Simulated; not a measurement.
Reactions of `[Cl][Sn]([Cl])([Cl])[Br]`.

Gas-phase electronic energies from the program, PBE0-D4/def2-TZVP geometries. CCSD(T)/CBS is the MP2 limit (def2-TZVPP, def2-QZVPP) plus CCSD(T) − MP2 in def2-TZVPP, frozen cores. This one scheme is used for every species. DFT in def2-TZVPP. B3LYP here is the variant with VWN-RPA as its local correlation; programs differ in this. def2 core potentials past Kr. For Br, Sn outer-core shells are correlated without core-valence functions, which leaves a few kJ/mol of doubt a bond. Scalar relativity is left out up to krypton. Each species was taken in one conformer, which may not be the lowest.

```
                                                                                               reaction  B3LYP-D4 (kJ/mol)  PBE0-D4 (kJ/mol)  PBE-D4 (kJ/mol)  B2PLYP (kJ/mol)  CCSD(T)/CBS(def2) (kJ/mol)
                `[Cl][Sn]([Cl])([Cl])[Br]` + tert-butylamine → `CC(C)(C)[NH][Sn]([Cl])([Cl])[Cl]` + HBr                 80                83               79               85                          74
                              `[Cl][Sn]([Cl])([Cl])[Br]` + `O=BF` → `[F][Sn]([Cl])([Cl])[Br]` + `O=BCl`                 69                68               60               64                          67
          `[Cl][Sn]([Cl])([Cl])[Br]` + `[OH][SnH2][Br]` → `[Cl][SnH]([Cl])[Br]` + `[OH][SnH]([Cl])[Br]`                -15               -16              -15              -16                         -16
`[Cl][Sn]([Cl])([Cl])[Br]` + `O[SiH](O)O[SiH](O)F` → `[F][Sn]([Cl])([Cl])[Br]` + `O[SiH](O)O[SiH](O)Cl`                 85                82               75               87                          87
```

Largest T1 diagnostic: 0.016, for `O=BCl`.

Wall times of runs on species here (2 to 19 atoms): PBE-D4/def2-TZVPP single point (12 runs), 0.55 to 9.5 s each on 2 to 6 threads, plus one NVIDIA H100 GPU for 3 of the runs; PBE0-D4/def2-TZVP vibrational analysis (9 runs), 3.5 s to 5.1 min each on 2 to 4 threads, plus one NVIDIA H100 GPU for one of the runs. They ran on various AMD EPYC, Arm Neoverse and Intel Xeon processors (where recorded). Some hosts and some GPUs were shared, and the program was a development build.
